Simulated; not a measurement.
`[Cl][Zn][Br]` + NH₃ → `[NH2][Zn][Br]` + HCl at 600 K and 1 bar (ligand exchange at a Zn–Cl bond).

Computed with an electronic-structure code on PBE0-D4/def2-TZVP structures; ΔE is electronic, products minus reactants. CCSD(T)/CBS is the MP2 limit (def2-TZVPP, def2-QZVPP) plus CCSD(T) − MP2 in def2-TZVPP, frozen cores. This one scheme is used for every species. For Br outer-core shells are correlated without core-valence functions, which leaves a few kJ/mol of doubt a bond. Scalar relativity is left out up to krypton. One conformer a species, not always the lowest.

| species | CCSD(T)/CBS energy (Eh) | H − E (kJ/mol) | S (J/(mol·K)) |
| --- | --- | --- | --- |
| `[Cl][Zn][Br]` | -4811.59312 | 38.2 | 336.0 |
| NH₃ | -56.50880 | 112.4 | 219.5 |
| `[NH2][Zn][Br]` | -4407.67573 | 106.0 | 360.8 |
| HCl | -460.38127 | 35.4 | 207.2 |

H − E and S are ideal-gas, rigid-rotor, harmonic terms from PBE0-D4/def2-TZVP, for one conformer and one mirror image of each species. 1 Eh = 2625.50 kJ/mol, R = 8.31446 J/(mol·K).

**Question.** By hand: ΔE, ΔH, ΔS and ΔG.

**Answer.** ΔE = (-4407.67573) + (-460.38127) − (-4811.59312) − (-56.50880) = 0.04492 Eh = 117.9 kJ/mol. Δ(H − E) = 106.0 + 35.4 − 38.2 − 112.4 = -9.2, so ΔH = 108.7 kJ/mol. ΔS = 360.8 + 207.2 − 336.0 − 219.5 = 12.5 J/(mol·K). ΔG = 108.7 − 600 × (12.5)/1000 = 101.2 kJ/mol.

**Question.** By hand: the equilibrium constant, and the temperature at which ΔG would vanish if ΔH and ΔS stayed fixed.

**Answer.** log₁₀ K = −ΔG/(RT ln 10) = -8.8. ΔG = 0 at ΔH/ΔS = 8696 K, far beyond where these terms or the molecules hold.

The number of gas molecules stays the same, so ΔS is small and ΔH decides. A doubt of 5 kJ/mol in ΔE shifts log₁₀ K by 0.4 here. Other conformers and mirror images would add mixing entropy, several J/(mol·K) or more a flexible species. These are equilibria of isolated gas molecules and say nothing of rates. Largest T1 diagnostic: 0.012 (customary marks: 0.02 for closed shells, 0.045 for open ones).

Wall-clock times of runs on species here (2 to 5 atoms): CCSD(T)/def2-TZVPP single point (2 runs), 0.25 to 1.6 s each on 2 threads; PBE0-D4/def2-TZVPP single point (4 runs), 0.2 to 3.4 s each on 2 to 4 threads; PBE0-D4/def2-TZVP relaxation (4 runs), 0.65 to 26 s each on 2 to 4 threads; CCSD(T)/def2-QZVPP single point (2 runs), 0.95 to 10 s each on 2 threads; PBE0-D4/def2-TZVP vibrational analysis (4 runs), 1.5 to 88 s each on 2 to 4 threads. They ran on AMD EPYC 7R13 or Arm Neoverse V2 (where recorded). Some hosts were shared, and the program was a development build.
